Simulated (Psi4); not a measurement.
HgI (SMILES [I][Hg]), doublet, at a GFN2-xTB geometry (such geometries of metal compounds can be far from the true shape) (the spin is typed, not shown lowest) (core potentials on Hg, I).

The Psi4 input:
```
memory 2 GB

molecule mol {
0 2
  Hg   -0.000000   -0.000000   -1.184662
  I     0.000000    0.000000    1.788169
}

set basis def2-sv(p)
set reference uks

energy('tpss')
print_variables()
```

### Question
Give the dipole moment at the level Psi4 1.11 with TPSS/def2-SV(P).

### Answer
2.52 D

### Question
Give the total energy at the level TPSS/def2-SV(P).

### Answer
-451.0522 Eh

### Question
Estimate the nuclear repulsion energy that TPSS/def2-SV(P) returns for this input.

### Answer
89.0022 Eh

These values belong to the state on which the SCF converged, which isn't shown to be the lowest.
